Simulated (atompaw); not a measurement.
# PBEsol PAW (atompaw) dataset for oxygen, scalar-relativistic all-electron reference.

O, PAW, made with atompaw 4.2.0.5 (PBEsol, scalar-relativistic). Core [He], reference 2s2 2p4. Waves: 2s (bound): rc 1.55 bohr; 2s channel at -1.35 Ry: rc 1.05 bohr; 2p (bound): rc 1.55 bohr; 2p channel at 0.45 Ry: rc 1.55 bohr. Local part: ultrasoft scheme with l = 2 at 0 Ry, radius 1.25 bohr. Core correction: smooth core density matched at 1.25 bohr. Augmentation charge: sinc compensation charge, radius 1.30 bohr; PAW radius 1.55 bohr; waves and projectors: custom rrkj vanderbiltortho.

Q: Does the generator finish with these settings?

A: No. atompaw 4.2.0.5 stopped with "atompaw: The overlap operator has at least one negative eigenvalue!": the overlap operator built from these waves and projectors is not positive definite.

Cost: the atompaw run behind this lasted 1.8 s of wall time on one thread (processor not recorded).
